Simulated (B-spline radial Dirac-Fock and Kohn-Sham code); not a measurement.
## Magnetic form factor of the 4f shell of Th³⁵⁺

System: Th³⁵⁺ in the configuration [Kr] 4d10 4f9.

Level of theory: configuration-average Dirac-Fock orbitals; a radial atomic solver. ⟨j_K⟩ is the integral of the 4f radial density with the spherical Bessel function j_K(4πsr), s = sin θ/λ.

Hund's rules give S = 5/2, L = 5, J = 15/2 for 4f9, so g = 1.333, and the dipole approximation is F = ⟨j0⟩ + C₂⟨j2⟩ with C₂ = (2 − g)/g = 0.500.

```tsv
s (Å⁻¹)	⟨j0⟩	⟨j2⟩	⟨j4⟩	⟨j6⟩	F (dipole)
0	1.0000	0.0000	0.0000	0.0000	1.0000
0.05	0.9976	0.0009	0.0000	0.0000	0.9981
0.1	0.9906	0.0037	0.0000	0.0000	0.9925
0.15	0.9790	0.0084	0.0000	0.0000	0.9832
0.2	0.9630	0.0147	0.0001	0.0000	0.9703
0.25	0.9428	0.0226	0.0002	0.0000	0.9541
0.3	0.9186	0.0320	0.0004	0.0000	0.9346
0.35	0.8909	0.0426	0.0008	0.0000	0.9122
0.4	0.8598	0.0543	0.0013	0.0000	0.8870
0.45	0.8259	0.0669	0.0020	0.0000	0.8594
0.5	0.7896	0.0801	0.0030	0.0001	0.8296
0.6	0.7112	0.1075	0.0057	0.0002	0.7649
0.7	0.6280	0.1347	0.0098	0.0005	0.6954
0.8	0.5434	0.1603	0.0154	0.0009	0.6236
0.9	0.4603	0.1828	0.0223	0.0017	0.5517
1	0.3811	0.2012	0.0305	0.0029	0.4817
1.1	0.3077	0.2150	0.0398	0.0046	0.4152
1.2	0.2414	0.2239	0.0497	0.0068	0.3534
1.4	0.1326	0.2276	0.0701	0.0129	0.2464
1.6	0.0555	0.2155	0.0886	0.0211	0.1632
```

Radial moments of the shell: ⟨r²⟩ = 0.1278, ⟨r⁴⟩ = 0.02671, ⟨r⁶⟩ = 0.008327 in powers of bohr.

Values without a named source are computed, but for edge energies of neutral atoms, which are taken from tables.
